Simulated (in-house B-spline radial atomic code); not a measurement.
Successive ionisation energies of dubnium; each step leads to the configuration of the next row (after the last: [Ar] 3d10 4s2 4p6). Dirac energy differences include first-order Breit, QED and recoil terms. NIST's values go from ground level to ground level; the uncertainty of those that are theory runs from under 0.1 % in few-electron ions to several per cent in heavy many-electron ones. Computed with a radial B-spline atomic code at the basis-set limit: Dirac-Hartree-Fock, average of the configuration, finite nuclei.

For ions that NIST doesn't list, the configuration is carried over from the isoelectronic series.

```csv
ion,configuration,ionisation energy (eV),tabulated value (eV),tabulated kind,computed minus tabulated (eV),highest orbital,largest mean radius (bohr)
Db53+,[Kr] 4d10 4f6,3047.8,-,-,-,4f7/2,0.27699
Db54+,[Kr] 4d10 4f5,3138.2,-,-,-,4f7/2,0.27581
Db55+,[Kr] 4d10 4f4,3229.6,-,-,-,4f7/2,0.27463
Db56+,[Kr] 4d10 4f3,3322.0,-,-,-,4f7/2,0.27345
Db57+,[Kr] 4d10 4f2,3415.4,-,-,-,4f7/2,0.27227
Db58+,[Kr] 4d10 4f1,3509.8,-,-,-,4f7/2,0.2711
Db59+,[Kr] 4d10,4018.4,3975,tabulated theory,43,4d5/2,0.26993
Db60+,[Kr] 4d9,4105.6,4057,tabulated theory,49,4d5/2,0.26894
Db61+,[Kr] 4d8,4193.3,4145,tabulated theory,48,4d5/2,0.26796
Db62+,[Kr] 4d7,4281.7,4237,tabulated theory,45,4d5/2,0.26699
Db63+,[Kr] 4d6,4370.8,4326,tabulated theory,45,4d5/2,0.26601
Db64+,[Kr] 4d5,4460.4,4411,tabulated theory,49,4d5/2,0.26505
Db65+,[Kr] 4d4,4550.7,4620,tabulated theory,-69,4d5/2,0.26409
Db66+,[Kr] 4d3,4641.7,4710,tabulated theory,-68,4d5/2,0.26314
Db67+,[Kr] 4d2,4733.2,4810,tabulated theory,-77,4d5/2,0.26219
Db68+,[Kr] 4d1,4825.4,4900,tabulated theory,-75,4d5/2,0.26125
```

Where a p, d or f electron is removed, the computed value is a mean over both j, so it misses the tabulated one by a part of the spin-orbit splitting; averaging over terms and missing correlation add to the gap, relatively most at low charge.

Time and hardware: 17 timed runs behind this took 0.51 to 1.2 s of wall time each (median 0.73 s), on one thread (processor not recorded).
